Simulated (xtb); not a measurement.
xtb input (GFN-FF):

```bash
xtb mol.xyz --gfnff --opt tight --chrg 1 --uhf 0
```
mol.xyz:
```
2

Pb    -0.00000000    -0.00000000    -0.75131942
Br     0.00000000     0.00000000     1.76023406
```

End of the output:

```
         :::::::::::::::::::::::::::::::::::::::::::::::::::::
         ::                     SUMMARY                     ::
         :::::::::::::::::::::::::::::::::::::::::::::::::::::
         :: total energy               1.296641271653 Eh    ::
         :: gradient norm              0.000089589015 Eh/a0 ::
         ::.................................................::
         :: bond energy               -0.046367192811 Eh    ::
         :: angle energy               0.000000000000 Eh    ::
         :: torsion energy             0.000000000000 Eh    ::
         :: repulsion energy           0.007094403868 Eh    ::
         :: electrostat energy         1.336526849419 Eh    ::
         :: dispersion energy         -0.000612788823 Eh    ::
         :: HB energy                  0.000000000000 Eh    ::
         :: XB energy                  0.000000000000 Eh    ::
         :: bonded atm energy          0.000000000000 Eh    ::
         :: external energy            0.000000000000 Eh    ::
         :: add. restraining           0.000000000000 Eh    ::
         :: total charge               1.000000000000 e     ::
         :::::::::::::::::::::::::::::::::::::::::::::::::::::

           -------------------------------------------------
          |                Property Printout                |
           -------------------------------------------------

molecular dipole:
                 x           y           z       tot (Debye)
 q only:        0.000       0.000      -0.816       2.074
           -------------------------------------------------
          |                Geometry Summary                 |
           -------------------------------------------------

      molecular mass/u    :      287.1204358
   center of mass at/Å    :        0.0000000       0.0000000      -0.0792802
  moments of inertia/u·Å² :        0.0000000E+00   0.3997628E+03   0.3997628E+03
rotational constants/cm⁻¹ :             Infinity   0.4216909E-01   0.4216909E-01

optimized geometry written to: xtbopt.xyz

           -------------------------------------------------
          | TOTAL ENERGY                1.296641271653 Eh   |
          | GRADIENT NORM               0.000089589015 Eh/α |
           -------------------------------------------------
########################################################################
[WARNING] Runtime exception occurred
-1- gfnff_setup: Could not read topology file.
########################################################################

------------------------------------------------------------------------
------------------------------------------------------------------------
 total:
 SCF:
 ANC optimizer:
```
